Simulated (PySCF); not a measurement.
Isomers of C6H12F2Si, mass 150.068 u with the commonest isotopes. Level of theory: PBE0/pcSseg-1 in PySCF (dipole) on a GFN2-xTB geometry, gas phase. One conformer each, none proved a minimum here; rigid rotors.

Task: Order these by rotational constant C, smallest first.
A. `[CH3:1][C@@:2]1([F:3])[CH2:4][C@@H:5]([F:6])[CH2:7][CH2:8][SiH2:9]1` with C1–C2–C4–C5 -176°, C2–C4–C5–F6 172°, C4–C5–C7–C8 70°, C5–C7–C8–Si9 -58°
B. `[CH3:1][CH2:2][CH2:3][Si@@H:4]([F:5])[CH2:6]/[CH:7]=[CH:8]/[F:9]` with C1–C2–C3–Si4 66°, C2–C3–Si4–F5 49°, C3–Si4–C6–C7 63°, Si4–C6–C7–C8 -110°
C. `[CH3:1][C@@H:2]([F:3])/[CH:4]=[CH:5]\[C@H:6]([F:7])[CH2:8][SiH3:9]` with C1–C2–C4–C5 179°, C4–C5–C6–F7 -144°, C5–C6–C8–Si9 175°
D. `[CH3:1][C@@:2]1([F:3])[CH2:4][CH2:5][CH2:6][Si@H:7]([F:8])[CH2:9]1` with C1–C2–C4–C5 60°, C2–C4–C5–C6 68°, C4–C5–C6–Si7 -53°, C5–C6–Si7–F8 156°

Result: B (506.7 MHz), C (551.7 MHz), D (829.5 MHz), A (859.0 MHz).

Task: Order these by rotational constant B, largest first.
A. `[CH3:1][C@@:2]1([F:3])[CH2:4][CH2:5][CH2:6][Si@H:7]([F:8])[CH2:9]1` with C1–C2–C4–C5 60°, C2–C4–C5–C6 68°, C4–C5–C6–Si7 -53°, C5–C6–Si7–F8 156°
B. `[CH3:1][C@@H:2]([F:3])/[CH:4]=[CH:5]\[C@H:6]([F:7])[CH2:8][SiH3:9]` with C1–C2–C4–C5 179°, C4–C5–C6–F7 -144°, C5–C6–C8–Si9 175°
C. `[CH3:1][C@@:2]1([F:3])[CH2:4][C@@H:5]([F:6])[CH2:7][CH2:8][SiH2:9]1` with C1–C2–C4–C5 -176°, C2–C4–C5–F6 172°, C4–C5–C7–C8 70°, C5–C7–C8–Si9 -58°
D. `[CH3:1][CH2:2][CH2:3][Si@@H:4]([F:5])[CH2:6]/[CH:7]=[CH:8]/[F:9]` with C1–C2–C3–Si4 66°, C2–C3–Si4–F5 49°, C3–Si4–C6–C7 63°, Si4–C6–C7–C8 -110°

Result: C (1176 MHz), A (1006 MHz), B (653.4 MHz), D (618.2 MHz).

Task: Order these by rotational constant A, largest first.
A. `[CH3:1][C@@:2]1([F:3])[CH2:4][C@@H:5]([F:6])[CH2:7][CH2:8][SiH2:9]1` with C1–C2–C4–C5 -176°, C2–C4–C5–F6 172°, C4–C5–C7–C8 70°, C5–C7–C8–Si9 -58°
B. `[CH3:1][C@@:2]1([F:3])[CH2:4][CH2:5][CH2:6][Si@H:7]([F:8])[CH2:9]1` with C1–C2–C4–C5 60°, C2–C4–C5–C6 68°, C4–C5–C6–Si7 -53°, C5–C6–Si7–F8 156°
C. `[CH3:1][C@@H:2]([F:3])/[CH:4]=[CH:5]\[C@H:6]([F:7])[CH2:8][SiH3:9]` with C1–C2–C4–C5 179°, C4–C5–C6–F7 -144°, C5–C6–C8–Si9 175°
D. `[CH3:1][CH2:2][CH2:3][Si@@H:4]([F:5])[CH2:6]/[CH:7]=[CH:8]/[F:9]` with C1–C2–C3–Si4 66°, C2–C3–Si4–F5 49°, C3–Si4–C6–C7 63°, Si4–C6–C7–C8 -110°

Result: C (2377 MHz), B (2068 MHz), D (1917 MHz), A (1781 MHz).

| SMILES | point group | Ia (u·Å²) | Ib (u·Å²) | Ic (u·Å²) | κ | μa (D) | μb (D) | μc (D) |
| --- | --- | --- | --- | --- | --- | --- | --- | --- |
| CCC[Si@@H](F)C/C=C/F | C1 | 263.60 | 817.49 | 997.32 | -0.84 | 0.36 | 0.51 | 0.42 |
| C[C@@H](F)/C=C\[C@H](F)C[SiH3] | C1 | 212.65 | 773.46 | 916.06 | -0.89 | 2.25 | 0.26 | 0.33 |
| C[C@@]1(F)C[C@@H](F)CC[SiH2]1 | C1 | 283.72 | 429.84 | 588.32 | -0.31 | 1.20 | 1.31 | 1.18 |
| C[C@@]1(F)CCC[Si@H](F)C1 | C1 | 244.41 | 502.51 | 609.27 | -0.72 | 0.26 | 1.86 | 1.34 |

Cost: 4 timed runs behind this (PBE0/pcSseg-1 NMR shielding; inputs of 21 atoms) took 44 s to 1.7 min of wall time each, on one thread of various Arm Neoverse processors. The hosts were shared with other jobs, which can slow a run.
